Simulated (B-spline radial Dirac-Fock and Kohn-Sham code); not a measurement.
## At 4d3/2: cross section and angular parameters

System: the At atom, 1s2 2s2 2p6 3s2 3p6 3d10 4s2 4p6 4d10 4f14 5s2 5p6 5d10 6s2 6p5; threshold 533.0 eV (tabulated edge). Method: Dirac-Hartree-Slater photoionisation with a Latter tail; cross sections with all multipoles, angular parameters from the dipole term and its interference with E2. Computed with a radial B-spline solver.

```
hν (eV)  σ (kb)       β       γ      δ
    663     217  -0.583  -0.105  0.108
    840     227  -0.006   0.043  0.160
    971       ?       ?       ?      ?
   1000     208   0.377   0.181  0.091
   2040    79.0   1.173  -0.048  0.009
   2280    64.1   1.233  -0.057  0.013
   2540    51.6   1.280  -0.048  0.019
   2890    39.2   1.324  -0.013  0.026
   2910    38.6   1.326  -0.010  0.027
   3060    34.6   1.340   0.011  0.030
   3350    28.2   1.361   0.059  0.035
   5030    10.4   1.401   0.406  0.064
   5450    8.42   1.400   0.497  0.070
   6000    6.50   1.394   0.613  0.078
   7040    4.18   1.376   0.822  0.092
 8047.8    2.85   1.355   1.010  0.106
  12000   0.851   1.258   1.614  0.160
```

Task: Give the values at 971 eV.

Result: σ = 212 kb, β = 0.319, γ = 0.170, δ = 0.102.
